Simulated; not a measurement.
Reactions of `F[SiH]([AlH2])[AlH][Cl]`.

Computed with an electronic-structure code on PBE0-D4/def2-TZVP structures; ΔE is electronic, products minus reactants. CCSD(T)/CBS is the MP2 limit (def2-TZVPP, def2-QZVPP) plus CCSD(T) − MP2 in def2-TZVPP, frozen cores. This one scheme is used for every species. Double bonds are as drawn, so ΔE can hold a change between cis and trans. For Se outer-core shells are correlated without core-valence functions, which leaves a few kJ/mol of doubt a bond. Scalar relativity is left out up to krypton. Each species was taken in one conformer, which may not be the lowest. Close contacts that the SMILES don't draw, and that count in the energies: Cl···Al 2.51 Å in `F[SiH]([AlH2])[AlH][Cl]`.

```tsv
reaction	MP2/CBS(def2) (kJ/mol)
`F[SiH]([AlH2])[AlH][Cl]` + `C/N=C/[SeH]` → `C/N=C\[Se][AlH2]` + `F[SiH2][AlH][Cl]`	-112
`F[SiH]([AlH2])[AlH][Cl]` + `NC[SiH2]N` → `NC[SiH2][NH][AlH2]` + `F[SiH2][AlH][Cl]`	-91
`F[SiH]([AlH2])[AlH][Cl]` + H₂ → `F[SiH2][AlH][Cl]` + `[AlH3]`	8
`F[SiH]([AlH2])[AlH][Cl]` + `BO` → `OB[SiH](F)[AlH2]` + `[AlH2][Cl]`	48
`F[SiH]([AlH2])[AlH][Cl]` + H–F → `F[SiH](F)[AlH2]` + `[AlH2][Cl]`	-123
`F[SiH]([AlH2])[AlH][Cl]` + HCl → `[Cl][AlH][Cl]` + `F[SiH2][AlH2]`	-149
`F[SiH]([AlH2])[AlH][Cl]` + `[SiH3]N[SiH3]` → `[SiH3][N]([SiH3])[AlH][Cl]` + `F[SiH2][AlH2]`	-95
`F[SiH]([AlH2])[AlH][Cl]` + NH₃ → `[NH2][AlH][Cl]` + `F[SiH2][AlH2]`	-82
`F[SiH]([AlH2])[AlH][Cl]` + CH₃SH → `C[S][AlH][Cl]` + `F[SiH2][AlH2]`	-97
`F[SiH]([AlH2])[AlH][Cl]` + `NCS` → `[AlH2][NH]CS` + `F[SiH2][AlH][Cl]`	-93
```

(1) Give the CCSD(T)/CBS values in the same order. (Best estimate.)

Largest T1 diagnostic: 0.014, for `OB[SiH](F)[AlH2]`.

## Answers

(1) The calculation gave: -103, -84, 7, 45, -119, -141, -87, -75, -89, -85 kJ/mol.

Wall times of runs on species here (2 to 14 atoms): PBE0-D4/def2-TZVPP single point (24 runs), 0.05 to 9.5 s each on 2 to 4 threads, plus one NVIDIA H100 GPU for one of the runs; PBE0-D4/def2-TZVP vibrational analysis (20 runs), 0.15 s to 3.3 min each on 2 to 4 threads, plus one NVIDIA H100 GPU for one of the runs. They ran on various AMD EPYC, Arm Neoverse and Intel Xeon processors (where recorded). Some hosts and some GPUs were shared, so the times are rough. The program was a development build.
